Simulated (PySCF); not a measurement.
What builds the second ionisation energy along the halogens

Calculated with PySCF 2.14 from differences of total energies of unrestricted determinants, without spin-orbit coupling. Each column adds one step, in eV (sums use unrounded values): valence MP2, valence CCSD, valence triples, then the next inner shell at CCSD(T) (F 1s, Cl 2s 2p, Br 3s 3p 3d, At 5s 5p 5d). References (NIST) marked * lie between the lowest fine-structure levels; the others compare directly ((s) semi-empirical, (t) theoretical).

| element | UHF | + MP2 | + CCSD | + (T) | + inner shell | sum | reference |
| --- | --- | --- | --- | --- | --- | --- | --- |
| F [He] 2s2 2p4 → [He] 2s2 2p3 (x2c-TZVPPall, spin-free X2C) | 33.395 | 1.190 | 0.040 | 0.021 | 0.011 | 34.658 | 34.950 |
| Cl [Ne] 3s2 3p4 → [Ne] 3s2 3p3 (x2c-TZVPPall, spin-free X2C) | 22.573 | 0.766 | 0.110 | 0.029 | 0.014 | 23.491 | 23.771 |
| Br [Ar] 3d10 4s2 4p4 → [Ar] 3d10 4s2 4p3 (x2c-TZVPPall, spin-free X2C) | 20.252 | 0.687 | 0.117 | 0.024 | 0.037 | 21.118 | 21.409 |
| At [Xe] 4f14 5d10 6s2 6p4 → [Xe] 4f14 5d10 6s2 6p3 (x2c-TZVPPall, spin-free X2C) | 16.673 | 0.605 | 0.126 | 0.022 | 0.090 | 17.515 | 17.88 ± 0.02 (s) * |

What remains against the references is mostly basis incompleteness and, for starred values, spin-orbit coupling.

These are valence bases, so the inner-shell step is incomplete.
